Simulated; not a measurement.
A set of 12 reactions (ligand exchange), with CCSD(T)/CBS values in kJ/mol:

```csv
reaction,ΔE
`[F][SnH]([F])[O][SiH3]` + `O[SiH](Br)O[SiH3]` → `[SiH3]O[SiH](Br)O[SiH3]` + `[OH][SnH]([F])[F]`,-5.2
`C[N](C)[Mg][NH2]` + CH₃SH → `C[S][Mg][NH2]` + `CNC`,-70.0
`B[AsH]C[SiH3]` + `C=C=CN` → `BNC=C=C` + `[SiH3]C[AsH2]`,-128.1
`CO[Si]Cl` + NH₃ → `N[Si]Cl` + CH₃OH,38.6
`[SiH3][GeH3]` + `CNCS` → `CNCS[SiH3]` + GeH₄,-48.9
`O[SiH2][SiH2][SeH]` + `N#CN` → `N#CN[SiH2]O` + `[SiH3][SeH]`,-73.0
`BC(C)(C)Cl` + `[CH3][GeH]([NH2])[F]` → `B[NH][GeH]([CH3])[F]` + `CC(C)Cl`,-124.1
`NC[SiH2]F` + `BO` → `BO[SiH2]F` + CH₃NH₂,-109.4
`F[Si](F)(F)O[Si](Cl)(Cl)Cl` + `CC(C)N` → `CC(C)N[Si](Cl)(Cl)Cl` + `O[Si](F)(F)F`,40.0
`ClB(Cl)Br` + CH₃SH → `CSB(Cl)Cl` + HBr,-14.7
`BO[SiH](S)Cl` + `N[SiH2]F` → `BN[SiH2]F` + `O[SiH](S)Cl`,-1.1
`F[SiH2][CH2][AlH2]` + `C=C(N)[SiH3]` → `C=C([SiH3])[NH][AlH2]` + `C[SiH2]F`,-88.5
```

Computed with an electronic-structure code on PBE0-D4/def2-TZVP structures; ΔE is electronic, products minus reactants. CCSD(T)/CBS adds triple-zeta CCSD(T) − MP2 to the extrapolated MP2 energy (def2 sets, frozen cores). This one scheme is used for every species. Functionals use def2-TZVPP. B3LYP here is the variant with VWN-RPA as its local correlation; programs differ in this. Elements past krypton have def2 core potentials. For As, Br, Ge, Mg, Se, Sn outer-core shells are correlated without core-valence functions, which leaves a few kJ/mol of doubt a bond. Scalar relativity is left out up to krypton. Each species was taken in one conformer, which may not be the lowest. Close contacts that the SMILES don't draw, and that count in the energies: Cl···B 2.09 Å in `BC(C)(C)Cl`.

(1) Give the mean, mean absolute and largest difference (level minus CCSD(T)/CBS, kJ/mol) for: PBE-D4, r2SCAN-D4, PBE0-D4, B3LYP-D4, B2PLYP, PBE, r2SCAN, B3LYP, CCSD(T)/def2-TZVPP, HF/def2-QZVPP, MP2/def2-QZVPP, SCS-MP2/def2-QZVPP, HF/CBS(def2), MP2/CBS(def2). (An estimate is asked.)

The largest T1 diagnostic in the set is 0.015, for `[OH][SnH]([F])[F]` (customary mark 0.02).

CCSD(T)/CBS is a level of theory with its own doubt, and the functionals carry their triple-zeta basis error, so these figures describe this set and don't rank the functionals.

Results:

(1) Computed: 
| level | mean | mean absolute | largest |
| --- | --- | --- | --- |
| PBE-D4 | 3.2 | 6.7 | 23.7 |
| r2SCAN-D4 | 0.3 | 3.1 | 8.7 |
| PBE0-D4 | 1.6 | 5.2 | 16.6 |
| B3LYP-D4 | -0.9 | 3.2 | -7.6 |
| B2PLYP | -1.3 | 2.6 | -7.6 |
| PBE | 3.4 | 6.3 | 20.6 |
| r2SCAN | 0.5 | 3.0 | 8.1 |
| B3LYP | -0.7 | 3.1 | -10.7 |
| CCSD(T)/def2-TZVPP | -0.3 | 1.2 | -2.4 |
| HF/def2-QZVPP | -5.0 | 12.2 | -27.7 |
| MP2/def2-QZVPP | -1.6 | 2.5 | -8.1 |
| SCS-MP2/def2-QZVPP | -2.2 | 3.5 | -11.1 |
| HF/CBS(def2) | -5.0 | 12.3 | -27.8 |
| MP2/CBS(def2) | -1.4 | 2.4 | -8.0 |

Wall-clock times of runs on species here (2 to 16 atoms): PBE-D4/def2-TZVPP single point (47 runs), 0.4 to 4.1 s each on 2 to 4 threads, plus one NVIDIA H100 GPU for 3 of the runs; r2SCAN-D4/def2-TZVPP single point (47 runs), 0.65 to 8.5 s each on 2 to 4 threads, plus one NVIDIA H100 GPU for 3 of the runs; PBE0-D4/def2-TZVP relaxation (47 runs), 2.4 s to 4.5 min each on 2 to 4 threads, plus one NVIDIA H100 GPU for 3 of the runs; PBE0-D4/def2-TZVP vibrational analysis (40 runs), 3.5 s to 4.8 min each on 2 to 4 threads, plus one NVIDIA H100 GPU for 2 of the runs. They ran on various AMD EPYC, Arm Neoverse and Intel Xeon processors (where recorded). Some hosts and some GPUs were shared, so the times are rough. The program was a development build.
